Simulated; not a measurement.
Reactions of C4H5NS, SMILES `Cc1cscn1`.

Calculated with an electronic-structure code (gas phase, PBE0-D4/def2-TZVP geometries, no zero-point term in ΔE). CBS: MP2 limit from def2 TZ/QZ plus the TZ coupled-cluster correction, frozen cores. This one scheme is used for every species, atoms too. Functionals use def2-TZVPP. No spin–orbit coupling; open shells (•) take unrestricted orbitals. Spin–orbit coupling would lower the free atoms: a little for C, S. def2 core potentials past Kr. Bonds to Sb are less sure, by a few kJ/mol each and by 10 to 20 or more in all where they break to atoms, as the def2 sets lack core-valence functions. Each species was taken in one conformer, which may not be the lowest.

| reaction | r2SCAN-D4 (kJ/mol) | ωB97M-V (kJ/mol) | CCSD(T)/CBS(def2) (kJ/mol) |
| --- | --- | --- | --- |
| `Cc1cscn1` + `C#N` → `N#Cc1cscn1` + CH₄ | -30 | -20 | -17 |
| `Cc1cscn1` → `[CH2]` (triplet) + `c1cscn1` | 432 | 455 | 453 |
| `Cc1cscn1` + `[NH2][SbH][OH]` → `C[O][SbH][NH2]` + `c1cscn1` | 68 | 67 | 69 |
| `Cc1cscn1` + H₂ → `c1cscn1` + CH₄ | -50 | -51 | -50 |
| `Cc1cscn1` + `C=COCC` → `C=COCCC` + `c1cscn1` | 21 | 19 | 18 |
| `Cc1cscn1` → 4 C• + 5 H• + N• + S• | 4797 | 4785 | 4747 |

Largest T1 diagnostic: 0.015, for `c1cscn1`.

Wall-clock times of runs on species here: PBE0-D4/def2-TZVP vibrational analysis (9 runs), 0.15 s to 2.7 min each. They ran on 2 to 4 threads of various AMD EPYC, Arm Neoverse and Intel Xeon processors (where recorded). Some shared hosts; development build.
